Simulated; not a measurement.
Reactions of `CC(F)OCF`.

Computed with an electronic-structure code on PBE0-D4/def2-TZVP structures; ΔE is electronic, products minus reactants. CCSD(T)/CBS is the MP2 limit (def2-TZVPP, def2-QZVPP) plus CCSD(T) − MP2 in def2-TZVPP, frozen cores. This one scheme is used for every species. DFT in def2-TZVPP. B3LYP here is the variant with VWN-RPA as its local correlation; programs differ in this. For Mg outer-core shells are correlated without core-valence functions, which leaves a few kJ/mol of doubt a bond. Each species was taken in one conformer, which may not be the lowest.

```
                                            reaction  CCSD(T)/CBS(def2) (kcal/mol)
           `CC(F)OCF` + `C#CO` → `C#COC(C)F` + `OCF`                           3.2
   `CC(F)OCF` + `OC[SiH2]F` → `COC[SiH2]F` + `FCOCF`                          17.6
               `CC(F)OCF` + `BN` → `BNC(C)F` + `OCF`                           0.5
`CC(F)OCF` + `[F][Mg][SH]` → `C[S][Mg][F]` + `FCOCF`                          14.3
               `CC(F)OCF` + `BO` → `BOCF` + `CC(O)F`                             ?
           `CC(F)OCF` + `FCF` → `FCOC(F)C(F)F` + CH₄                             ?
           `CC(F)OCF` + `O=CO` → `O=COCF` + `CC(O)F`                           3.6
```

Problem. Fill in the missing values. (An estimate is asked.)

Solution. The program gave: `CC(F)OCF` + `BO` → `BOCF` + `CC(O)F`: +3.4 kcal/mol; `CC(F)OCF` + `FCF` → `FCOC(F)C(F)F` + CH₄: +0.2 kcal/mol.

Largest T1 diagnostic: 0.016, for `O=CO`.

Wall-clock times of runs on species here (4 to 12 atoms): PBE0-D4/def2-TZVPP single point (19 runs), 0.25 to 10 s each on 2 to 4 threads, plus one NVIDIA H100 GPU for one of the runs; PBE0-D4/def2-TZVP vibrational analysis (15 runs), 1.7 s to 3.9 min each on 2 to 4 threads. They ran on various AMD EPYC, Arm Neoverse and Intel Xeon processors (where recorded). Some hosts and some GPUs were shared, and the program was a development build.
